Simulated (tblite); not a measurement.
C₆H₉NOSi.
Atom-mapped SMILES: `[O:1]=[CH:2][NH:3][C:4]1=[CH:5][SiH2:6][CH:7]=[CH:8][CH2:9]1` (hydrogens: H10 on C2; H11 on N3; H12 on C5; H13, H14 on Si6; H15 on C7; H16 on C8; H17, H18 on C9)

The geometry is computed with GFN2-xTB (gas phase).

(1) Give the optimised bond lengths and angles.

## Answers

(1) 
```tsv
bond	length (bohr)
O1=C2	2.276
C2–N3	2.559
N3–C4	2.664
C4=C5	2.522
C5–Si6	3.526
Si6–C7	3.531
C7=C8	2.507
C8–C9	2.823
C4–C9	2.826
C2–H10	2.096
N3–H11	1.912
C5–H12	2.048
Si6–H13, Si6–H14	2.780
C7–H15	2.044
C8–H16	2.053
C9–H17, C9–H18	2.073
```

Bonds in one row agree within 0.02 bohr and their mean is given. A selection of angles:
```tsv
angle	degrees
O1–C2–N3	127.9
C2–N3–C4	130.1
N3–C4–C5	118.3
N3–C4–C9	115.2
C5–C4–C9	126.5
C4–C5–Si6	123.2
C5–Si6–C7	101.1
Si6–C7–C8	122.3
C7–C8–C9	127.8
C4–C9–C8	119.0
H11–N3–C2	116.6
H11–N3–C4	113.3
```

Torsions: O1–C2–N3–C4 0° (synperiplanar); C2–N3–C4–C5 180° (antiperiplanar); N3–C4–C5–Si6 180° (antiperiplanar); C4–C5–Si6–C7 0° (synperiplanar); C5–Si6–C7–C8 0° (synperiplanar); Si6–C7–C8–C9 0° (synperiplanar); C7–C8–C9–C4 0° (synperiplanar); N3–C4–C9–C8 180° (antiperiplanar).

The 6-membered ring C4–C5–Si6–C7–C8–C9 has internal angles of 101.1° to 127.8°; it is planar, 0.00 Å rms from its mean plane, widest ring torsion 0°. Of the pairs four or more bonds apart, O1···C9 is among the closest relative to their van der Waals radii: 2.80 Å, 87 % of the sum of Bondi's values. Si6 (SiH2 silicon) is distorted tetrahedral (angles from 101.1° to 112.2°). The 4 C–C bonds span 1.327 Å (C7=C8, drawn double) to 1.495 Å (C4–C9, drawn single), a spread of 0.168 Å. N3 (amide nitrogen) is planar (angles 130.1°, 116.6° and 113.3°, sum 360.0°, 0.00 Å off the plane of its three neighbours). The C–N distances run from 1.354 Å (C2–N3, drawn single) to 1.410 Å (N3–C4, drawn single), a spread of 0.056 Å. The 9 heavy atoms lie in one plane (0.001 Å rms).

Point group: Cs (every atom within 0.08 Å of its image). Its GFN2-xTB frequencies are all real (lowest 37 cm⁻¹). One conformer, not necessarily the lowest. 3 starts were optimised and ended at 0.00, 0.01 and 1.80 kcal/mol (GFN2-xTB); the lowest of these is shown.

Time: 0.41 s wall. Hardware: an Arm Neoverse N1 with one thread, no GPU, shared host. This is the geometry optimisation.
